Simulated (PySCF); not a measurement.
C5H5BF2S2.
SMILES with atom numbers: `[CH3:1][S:2][c:3]1[cH:4][cH:5][c:6]([B:7]([F:8])[F:9])[s:10]1` (hydrogens: H11, H12, H13 on C1; H14 on C4; H15 on C5)

Method: PBE0-D3(BJ)/def2-SVP geometry optimisation, gas phase (PySCF); density fitting, grid level 1; the optimiser is geomeTRIC in internal coordinates, started from a GFN2-xTB structure with every atom displaced at random (about 0.01 Å).

Step 0: E = -33015.9785 eV
```
atom  x, y, z in Å  |  force x, y, z in eV/Å
C1     -2.9647    0.8769    0.3822   -0.946   0.332  -0.598
S2     -2.4852   -0.6911   -0.3379   -0.188  -0.161  -0.060
C3     -0.7687   -0.5743   -0.2334    1.291   0.219   0.217
C4      0.1654   -1.5437   -0.6364   -3.027  -0.193  -0.197
C5      1.4597   -1.1883   -0.4334    1.485   1.160   0.616
C6      1.6276    0.0705    0.1411    0.081   0.058   0.075
B7      2.9505    0.7556    0.5010    0.227   0.521   0.257
F8      4.1302    0.1825    0.2919   -0.248  -0.201  -0.108
F9      3.0169    1.9734    1.0514   -0.304  -0.395  -0.210
S10     0.0722    0.8025    0.4319    0.104  -0.529  -0.326
H11    -4.0788    0.9163    0.3610    0.514  -0.143   0.071
H12    -2.6243    0.9695    1.4091    0.178   0.047   0.456
H13    -2.6090    1.7239   -0.2296    0.109  -0.096   0.118
H14    -0.2044   -2.4745   -1.0551    0.185  -0.275  -0.144
H15     2.2972   -1.8164   -0.6737    0.539  -0.344  -0.167
```

Task: Estimate the geometry and energy of step 1. (The exact step hangs on the optimiser's Hessian estimate; all steps are aligned on step 0, rigid shifts and turns removed.)

Result: E = -33016.0854 eV, largest force 0.564 eV/Å
```
atom  x, y, z in Å  |  force x, y, z in eV/Å
C1     -3.0075    0.8849    0.4040    0.147  -0.118   0.136
S2     -2.4658   -0.6155   -0.4353    0.042   0.008  -0.012
C3     -0.7311   -0.5335   -0.2635   -0.308   0.012  -0.057
C4      0.1313   -1.5465   -0.6376    0.533   0.129   0.132
C5      1.4824   -1.2032   -0.3796   -0.223  -0.202  -0.208
C6      1.6531    0.0550    0.1640    0.021   0.061   0.075
B7      2.9674    0.7602    0.5055   -0.095  -0.166  -0.391
F8      4.1217    0.1324    0.3435    0.020   0.032   0.107
F9      2.9997    2.0227    0.8877    0.083   0.157   0.195
S10     0.1153    0.8299    0.3581   -0.017   0.017   0.096
H11    -4.1004    0.8948    0.3209   -0.066   0.021  -0.002
H12    -2.7212    0.8660    1.4683   -0.035   0.014  -0.075
H13    -2.5973    1.7813   -0.0773    0.006   0.088  -0.062
H14    -0.1897   -2.4874   -1.0798   -0.075  -0.072   0.019
H15     2.3267   -1.8584   -0.6089   -0.034   0.019   0.048
```

The energy changes by -0.1068 eV. The first-order estimate −F·Δx gives -0.3129 eV and the mean of the old and new forces, exact on a quadratic surface, -0.1165 eV. The step makes an angle of 79° with the force vector and moves no atom by more than 0.172 Å.

What follows is the cost of the whole optimisation. The run took 3.3 min on Arm Neoverse N1, one thread, no GPU, shared host with 64 logical CPUs at a one-minute load of 57, and the process peaked at 0.73 GiB of memory.
